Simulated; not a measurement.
Results of a calculation; reference values are marked as such.
Am79+, 16 electrons, occupied as [Ne] 3s2 3p4. Code: a radial shooting solver on a logarithmic mesh with Libxc functionals. Model: scalar-relativistic Kohn-Sham, LDA (Slater exchange, Perdew-Wang correlation), spin-polarised, spherical densities, point nucleus; open shells are filled with parallel spins first (spin-orbit coupling, left out, can overturn this in heavy ions).

Normalised radial functions P(r) = r R(r), r in bohr:

```
   r/bohr * 3p up, o 3d up (the largest magnitude, 3.02, reaches the edge; | marks zero, & curves that meet)
0.0006575                             &
0.0007295                             &
0.0008095                             &
0.0009054                             &
 0.001005                             &
 0.001115                             &
 0.001247                             &
 0.001384                             &
 0.001535                             &
 0.001717                             o*
 0.001905                             o*
 0.002131                             o*
 0.002365                             o*
 0.002624                             o*
 0.002935                             o*
 0.003256                             o*
 0.003613                             o *
 0.004042                             o *
 0.004485                             o *
 0.004976                             o  *
 0.005566                             o  *
 0.006176                             o   *
 0.006853                             o   *
 0.007665                             o    *
 0.008505                             o     *
 0.009437                             o      *
  0.01056                             |o      *
  0.01171                             |o       *
    0.013                             |o        *
  0.01454                             |o         *
  0.01613                             | o         *
  0.01804                             | o           *
  0.02002                             |  o           *
  0.02221                             |  o            *
  0.02484                             |   o           *
  0.02757                             |    o           *
  0.03059                             |      o         *
  0.03421                             |       o       *
  0.03796                             |         o    *
  0.04212                             |           o*
  0.04712                             |         *   o
  0.05228                             |     *         o
  0.05801                             | *                o
  0.06489                          *  |                    o
    0.072                     *       |                      o
  0.07989               *             |                        o
  0.08936          *                  |                         o
  0.09915      *                      |                          o
     0.11   *                         |                          o
   0.1231  *                          |                         o
   0.1365  *                          |                       o
   0.1527    *                        |                    o
   0.1695       *                     |                 o
    0.188           *                 |             o
   0.2103               *             |          o
   0.2334                   *         |      o
    0.259                       *     |    o
   0.2896                         *   |  o
   0.3214                           * | o
   0.3566                            *|o
   0.3989                             &
   0.4426                             &
```

3p up: eigenvalue -11089.0 eV, 1 radial node at r = 0.0607 bohr, <r> = 0.135 bohr, 90 % of the charge inside 0.200 bohr. 3d up (empty): eigenvalue -10293.6 eV, 0 radial nodes, <r> = 0.120 bohr, 90 % of the charge inside 0.183 bohr.

The calculation behind this took 0.18 s (wall time) on one thread (processor not recorded).
